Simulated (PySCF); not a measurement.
# Po²⁺: ionisation energy

Po²⁺ [Xe] 4f14 5d10 6s2 6p2 [6p1/2^2, M_J = 0] → Po³⁺ [Xe] 4f14 5d10 6s2 6p1 [6p1/2^1, M_J = 1/2], as a difference of total energies. Computed with PySCF 2.14 in x2c-QZVPPall-2c, with the two-component X2C-1e Hamiltonian. Correlated levels: [Kr] 4d10 4f14 frozen; the 56 highest virtual spinors dropped. "Screened" scales the spin-orbit matrix elements by Boettger's factors to mimic the two-electron term; Breit and QED terms are absent.

```json
{"method": "GHF (spin-free)", "ionisation energy (eV)": "25.504"}
{"method": "GMP2 (spin-free)", "ionisation energy (eV)": "26.201"}
{"method": "GHF (screened spin-orbit)", "ionisation energy (eV)": "26.389"}
{"method": "GMP2 (screened spin-orbit)", "ionisation energy (eV)": "27.336"}
```

Q: How much does correlation contribute at GMP2 (screened spin-orbit)?

A: 27.336 − (26.389) = 0.947 eV, measured against GHF (screened spin-orbit).

The spin-free rows relax to the high-spin LS determinant and lack the spin-orbit shift.

The labels give the starting determinants; with spin-orbit coupling the two ends relaxed to ⟨J²⟩ = 0.00, ⟨L²⟩ = 1.53, ⟨S²⟩ = 1.53 and ⟨J²⟩ = 0.76, ⟨L²⟩ = 2.23, ⟨S²⟩ = 0.96.

For comparison: 27.3 ± 0.7 eV (semi-empirical (NIST evaluation); NIST Atomic Spectra Database, ionization energies).
